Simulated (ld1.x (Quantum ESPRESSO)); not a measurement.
# antimony: ultrasoft pseudisation with PBE, scalar-relativistic reference atom.

| Property | Result |
| --- | --- |
| Element | Sb |
| Generator | ld1.x (Quantum ESPRESSO) 7.5 |
| Type | ultrasoft |
| Functional | PBE |
| Relativity | scalar-relativistic |
| Frozen core | [Ar] 3d10 |
| Valence charge | 23 |
| Reference configuration | 4s2 4p6 4d10 5s2 5p2.75 (charge +0.25) |
| Partial waves | 4s (bound): rcut 1.05, rcutus 1.20 bohr; 5s (bound): rcut 1.05, rcutus 1.20 bohr; 4p (bound): rcut 1.30, rcutus 1.35 bohr; 5p (bound): rcut 1.30, rcutus 1.35 bohr; 4d (bound): rcut 1.45, rcutus 1.65 bohr; 4d channel at -2.05 Ry: rcut 1.45, rcutus 1.65 bohr |
| Local potential | all-electron potential smoothed inside 0.95 bohr (lloc = -1) |
| Core correction | a·sin(br)/r model core, default radius (core density twice the valence density) |
| Augmentation charge | PSQ, inside the norm-conserving radii |

All-electron outer shells of the reference configuration (PBE, scalar-relativistic, ld1.x):

```csv
shell,level (eV),outermost node (bohr),outermost maximum (bohr)
3p,-752.38,0.13,0.29
3d,-517.85,–,0.24
4s,-150.81,0.39,0.73
4p,-103.77,0.39,0.76
4d,-35.48,0.38,0.84
5s,-14.67,0.95,1.90
5p,-6.51,1.04,2.32
```

(1) What does a ghost test show?

(2) Is the overlap operator S = 1 + Σ q|β⟩⟨β| positive definite (Bessel basis up to 400 Ry)?

## Answers

(1) Ghost state, extra bound levels that the all-electron valence spectrum of the same l lacks: d at -84.0 eV (p not tested). A true bound ghost makes a file unfit for plane-wave use.

(2) No: its lowest eigenvalue is -0.049, in the p channel, so the generalised eigenproblem breaks down once the basis is large enough.

Its largest configuration-test error is -4.6 meV (4s2 4p6 4d10 5s1 5p4). Test run stopped at test 6 of 7 (negative rho).

Its overlap operator is not positive definite in a basis up to 400 Ry (lowest eigenvalue p -0.05), so the file is unfit for use: the generalised eigenproblem breaks down once the basis is large enough, and its test numbers describe a broken file.

Timing: the calculation behind this needed 5.8 s of wall time on one thread (processor not recorded).
